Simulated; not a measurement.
Input:

Input:
```yaml
crystal:
  periodic: [false, false, false]
  atoms:
    - {symbol: C, position_ang: [-0.86789994, -0.83540611, 0.13118365]}
    - {symbol: C, position_ang: [-1.04687383, 0.55543129, -0.27866040]}
    - {symbol: C, position_ang: [0.22404459, 0.09262024, 0.43771837]}
    - {symbol: N, position_ang: [1.42397482, 0.01947012, -0.36106316]}
    - {symbol: H, position_ang: [-1.45285572, -1.50863066, 0.73745735]}
    - {symbol: H, position_ang: [-1.76317123, 1.18312905, 0.24351333]}
    - {symbol: H, position_ang: [-0.91103172, 0.80014926, -1.32757999]}
    - {symbol: H, position_ang: [0.32943741, 0.39401844, 1.48190095]}
    - {symbol: H, position_ang: [1.96526903, 0.87233073, -0.28343865]}
    - {symbol: H, position_ang: [2.00890372, -0.75316017, -0.06586051]}
basis:
  gaussian:
    orbitals: STO-3G
magnetization: {spin_polarized: true, initial_magnetization: 1}
correlation: {method: ccsd_t, electrons: outside_noble_gas}
```

**Question.** Predict the final energy.

**Answer.** -169.56311 Eh (CCSD(T)/STO-3G). The basis has 26 functions.

It need not be the lowest isomer of its formula.
